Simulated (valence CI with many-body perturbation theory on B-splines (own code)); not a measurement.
**Bh¹⁰⁰⁺: electric-dipole lines**

Computed by valence CI with perturbative core correlation (CI+MBPT): five valence electrons over a frozen Dirac-Fock core [He], a basis of 11 s, 11 p, 10 d, 8 f, 5 g, 2 h functions for each j, with the one-electron correlation potential Σ1, the two-electron term Σ2, the three-electron term Σ3, Breit, model QED; selected CI, second order for the rest, scaled by the run's own slope (own B-spline code, finite nucleus).

No measured spectrum was set against this ion. As an estimate, large intervals hold to a few tenths of a per cent, small ones and those within an open d or f shell to about a per cent. Among the levels kept, up to 5600 cm⁻¹ of a level comes from second order outside the variational space, and about a tenth of that is noise between levels of different J, which matters for small intervals.

Lines 101 to 150 of 600 in falling wavelength, among levels below 2488.4 Ry, chosen from the strongest by gf and those to the six lowest levels. Wavelengths and rates use the calculated energies. Electric multipoles are in the length gauge with retardation, E1 and E2 with the static RPA response of the core. Weak lines are less certain than strong ones. Lines between different terms over intervals too small for the method are left out, as are lines whose strength nearly cancels.

Levels are named by their leading jj configuration (3d3/2^4 stands for four electrons in 3d with j = 3/2), which in mixed levels can hold well under half, so a name can repeat and another be missing. Letters in brackets count levels of one name in rising energy.

| λ vac (Å) | Upper | Lower | A (s⁻¹) | S (a.u.) with core polarisation | S without |
| --- | --- | --- | --- | --- | --- |
| 18.23 | (2s^2 2p1/2 2p3/2 3d5/2) J=5/2 [b] | (2s^2 2p1/2 2p3/2 3p3/2) J=5/2 [b] | 2.07e+11 | 3.72e-03 | 3.72e-03 |
| 18.10 | (2s 2p1/2^2 2p3/2 3d5/2) J=3/2 [a] | (2s 2p1/2^2 2p3/2 3p3/2) J=5/2 [a] | 1.17e+11 | 1.37e-03 | 1.37e-03 |
| 18.10 | (2s^2 2p1/2 2p3/2 3d5/2) J=5/2 [b] | (2s^2 2p1/2 2p3/2 3p3/2) J=3/2 [b] | 6.29e+11 | 1.11e-02 | 1.11e-02 |
| 18.09 | (2p1/2^2 2p3/2^3) J=3/2 | (2s 2p1/2 2p3/2^3) J=1/2 | 5.62e+10 | 6.57e-04 | 6.57e-04 |
| 18.09 | (2s 2p1/2^2 2p3/2 3d3/2) J=5/2 [b] | (2s^2 2p1/2 2p3/2 3d3/2) J=5/2 [b] | 3.16e+10 | 5.54e-04 | 5.55e-04 |
| 18.06 | (2s^2 2p1/2 2p3/2 3d5/2) J=7/2 [a] | (2s^2 2p1/2 2p3/2 3p3/2) J=5/2 [a] | 1.30e+12 | 3.02e-02 | 3.02e-02 |
| 18.04 | (2p1/2^2 2p3/2^3) J=3/2 | (2s 2p1/2 2p3/2^3) J=3/2 [b] | 8.24e+10 | 9.55e-04 | 9.56e-04 |
| 18.02 | (2s 2p1/2^2 2p3/2^2) J=1/2 | (2s^2 2p1/2 2p3/2^2) J=1/2 | 1.43e+11 | 8.26e-04 | 8.28e-04 |
| 18.02 | (2s^2 2p1/2 2p3/2 3d5/2) J=9/2 | (2s^2 2p1/2 2p3/2 3p3/2) J=7/2 | 1.27e+12 | 3.67e-02 | 3.67e-02 |
| 17.99 | (2s 2p1/2^2 2p3/2 3d5/2) J=3/2 [b] | (2s^2 2p1/2 2p3/2 3d5/2) J=1/2 | 2.22e+11 | 2.55e-03 | 2.55e-03 |
| 17.98 | (2s 2p1/2^2 2p3/2 3d5/2) J=7/2 [b] | (2s 2p1/2^2 2p3/2 3p3/2) J=5/2 [b] | 6.31e+11 | 1.45e-02 | 1.45e-02 |
| 17.96 | (2s 2p1/2^2 2p3/2 3d5/2) J=5/2 [b] | (2s^2 2p1/2 2p3/2 3d5/2) J=5/2 [b] | 1.72e+11 | 2.96e-03 | 2.96e-03 |
| 17.95 | (2s 2p1/2^2 2p3/2^2) J=3/2 | (2s^2 2p1/2 2p3/2^2) J=1/2 | 4.46e+06 | 5.09e-08 | 5.10e-08 |
| 17.87 | (2s 2p1/2^2 2p3/2 3d5/2) J=5/2 [a] | (2s 2p1/2^2 2p3/2 3p3/2) J=3/2 [a] | 7.15e+11 | 1.21e-02 | 1.21e-02 |
| 17.84 | (2s 2p1/2^2 2p3/2 3d5/2) J=5/2 [b] | (2s^2 2p1/2 2p3/2 3d5/2) J=7/2 [b] | 9.02e+10 | 1.52e-03 | 1.52e-03 |
| 17.82 | (2s 2p1/2 2p3/2^3) J=3/2 [b] | (2s^2 2p3/2^3) J=3/2 | 6.11e+10 | 6.82e-04 | 6.83e-04 |
| 17.77 | (2s 2p1/2 2p3/2^3) J=1/2 | (2s^2 2p3/2^3) J=3/2 | 8.19e+10 | 4.53e-04 | 4.54e-04 |
| 17.72 | (2s 2p1/2^2 2p3/2 3s) J=1/2 | (2s^2 2p1/2 2p3/2 3s) J=3/2 [b] | 9.98e+10 | 5.48e-04 | 5.49e-04 |
| 17.72 | (2s^2 2p1/2 2p3/2 3d5/2) J=3/2 [a] | (2s^2 2p1/2 2p3/2 3p3/2) J=3/2 [a] | 4.62e+10 | 5.07e-04 | 5.07e-04 |
| 17.65 | (2s 2p1/2^2 2p3/2 3d5/2) J=1/2 | (2s 2p1/2^2 2p3/2 3p3/2) J=1/2 [a] | 1.00e+12 | 5.43e-03 | 5.43e-03 |
| 17.64 | (2s^2 2p1/2 2p3/2 3d5/2) J=3/2 [a] | (2s^2 2p1/2 2p3/2 3p3/2) J=1/2 [a] | 7.12e+11 | 7.72e-03 | 7.72e-03 |
| 17.64 | (2s^2 2p1/2 2p3/2 3d5/2) J=5/2 [a] | (2s^2 2p1/2 2p3/2 3p3/2) J=3/2 [a] | 8.80e+11 | 1.43e-02 | 1.43e-02 |
| 17.59 | (2s 2p1/2^2 2p3/2 3p3/2) J=3/2 [b] | (2s^2 2p1/2 2p3/2 3p3/2) J=5/2 [b] | 1.99e+11 | 2.13e-03 | 2.14e-03 |
| 17.58 | (2s 2p1/2^2 2p3/2 3d3/2) J=5/2 [b] | (2s^2 2p1/2 2p3/2 3d3/2) J=7/2 | 1.06e+11 | 1.70e-03 | 1.70e-03 |
| 17.47 | (2s 2p1/2^2 2p3/2 3p3/2) J=3/2 [b] | (2s^2 2p1/2 2p3/2 3p3/2) J=3/2 [b] | 9.96e+10 | 1.05e-03 | 1.05e-03 |
| 17.46 | (2s^2 2p1/2 2p3/2 3d5/2) J=5/2 [a] | (2s^2 2p1/2 2p3/2 3p3/2) J=5/2 [a] | 4.57e+10 | 7.20e-04 | 7.21e-04 |
| 17.45 | (2s 2p1/2^2 2p3/2 3d5/2) J=7/2 [b] | (2s^2 2p1/2 2p3/2 3d5/2) J=9/2 | 1.02e+11 | 2.13e-03 | 2.13e-03 |
| 17.39 | (2s 2p1/2^2 2p3/2 3d5/2) J=5/2 [b] | (2s 2p1/2^2 2p3/2 3p3/2) J=5/2 [b] | 5.77e+10 | 8.99e-04 | 8.99e-04 |
| 17.36 | (2s 2p1/2^2 2p3/2 3d5/2) J=3/2 [a] | (2s 2p1/2^2 2p3/2 3p3/2) J=3/2 [a] | 7.65e+11 | 7.90e-03 | 7.90e-03 |
| 17.32 | (2s 2p1/2^2 2p3/2 3d3/2) J=3/2 [b] | (2s^2 2p1/2 2p3/2 3d3/2) J=5/2 [a] | 7.34e+10 | 7.53e-04 | 7.54e-04 |
| 17.32 | (2s 2p1/2^2 2p3/2 3d5/2) J=5/2 [a] | (2s 2p1/2^2 2p3/2 3p3/2) J=7/2 | 4.28e+10 | 6.59e-04 | 6.59e-04 |
| 17.29 | (2s 2p1/2^2 2p3/2 3p3/2) J=5/2 [b] | (2s^2 2p1/2 2p3/2 3p3/2) J=5/2 [a] | 2.82e+10 | 4.31e-04 | 4.31e-04 |
| 17.22 | (2s 2p1/2^2 2p3/2 3d5/2) J=7/2 [b] | (2s^2 2p1/2 2p3/2 3d5/2) J=7/2 [a] | 3.01e+10 | 6.07e-04 | 6.08e-04 |
| 17.21 | (2s 2p1/2^2 2p3/2 3d5/2) J=7/2 [a] | (2s 2p1/2^2 2p3/2 3p3/2) J=7/2 | 3.18e+11 | 6.41e-03 | 6.41e-03 |
| 17.17 | (2s 2p1/2^2 2p3/2 3p1/2) J=3/2 [b] | (2s^2 2p1/2 2p3/2 3p1/2) J=5/2 | 1.39e+11 | 1.38e-03 | 1.39e-03 |
| 17.05 | (2s^2 2p1/2 2p3/2 3d5/2) J=7/2 [b] | (2s^2 2p1/2 2p3/2 3p3/2) J=7/2 | 3.03e+11 | 5.93e-03 | 5.93e-03 |
| 16.94 | (2s^2 2p1/2 2p3/2 3d5/2) J=5/2 [b] | (2s^2 2p1/2 2p3/2 3p3/2) J=7/2 | 1.07e+11 | 1.54e-03 | 1.54e-03 |
| 16.83 | (2s 2p1/2^2 2p3/2 3s) J=3/2 [b] | (2s^2 2p1/2 2p3/2 3s) J=5/2 | 9.68e+10 | 9.10e-04 | 9.12e-04 |
| 16.77 | (2s^2 2p1/2 2p3/2 3d5/2) J=5/2 [b] | (2s^2 2p1/2 2p3/2 3p3/2) J=5/2 [a] | 2.09e+11 | 2.91e-03 | 2.91e-03 |
| 16.69 | (2s^2 2p1/2 2p3/2 3d5/2) J=1/2 | (2s^2 2p1/2 2p3/2 3p3/2) J=1/2 [a] | 1.86e+11 | 8.54e-04 | 8.54e-04 |
| 16.66 | (2s 2p1/2^2 2p3/2 3d5/2) J=1/2 | (2s 2p1/2^2 2p3/2 3p3/2) J=3/2 [a] | 3.19e+11 | 1.46e-03 | 1.46e-03 |
| 16.63 | (2s^2 2p1/2 2p3/2 3d5/2) J=3/2 [b] | (2s^2 2p1/2 2p3/2 3p3/2) J=3/2 [a] | 3.46e+11 | 3.14e-03 | 3.14e-03 |
| 16.56 | (2s^2 2p1/2 2p3/2 3d5/2) J=3/2 [b] | (2s^2 2p1/2 2p3/2 3p3/2) J=1/2 [a] | 1.95e+11 | 1.75e-03 | 1.75e-03 |
| 16.38 | (2s 2p1/2^2 2p3/2 3p3/2) J=3/2 [b] | (2s^2 2p1/2 2p3/2 3p3/2) J=3/2 [a] | 3.60e+11 | 3.12e-03 | 3.12e-03 |
| 16.07 | (2s 2p1/2^2 2p3/2 3p3/2) J=1/2 [b] | (2s^2 2p1/2 2p3/2 3p3/2) J=3/2 [a] | 2.44e+11 | 9.98e-04 | 9.98e-04 |
| 16.01 | (2s 2p1/2^2 2p3/2 3p3/2) J=1/2 [b] | (2s^2 2p1/2 2p3/2 3p3/2) J=1/2 [a] | 2.46e+11 | 9.97e-04 | 9.98e-04 |
| 15.58 | (2s 2p1/2^2 2p3/2^2) J=3/2 | (2s^2 2p1/2 2p3/2^2) J=5/2 | 1.76e+11 | 1.31e-03 | 1.31e-03 |
| 15.36 | (2s 2p1/2^2 2p3/2^2) J=1/2 | (2s^2 2p1/2 2p3/2^2) J=3/2 | 1.43e+07 | 5.09e-08 | 5.10e-08 |
| 15.30 | (2s 2p1/2^2 2p3/2^2) J=3/2 | (2s^2 2p1/2 2p3/2^2) J=3/2 | 4.78e+10 | 3.38e-04 | 3.39e-04 |
| 15.17 | (2s 2p1/2^2 2p3/2 3d5/2) J=3/2 [b] | (2s 2p1/2^2 2p3/2 3p3/2) J=1/2 [a] | 9.34e+10 | 6.44e-04 | 6.44e-04 |

Timing: the calculation behind this took 92 s of wall time on one thread of Intel Xeon Platinum 8559C (Emerald Rapids). The host was shared, so the time is rough.
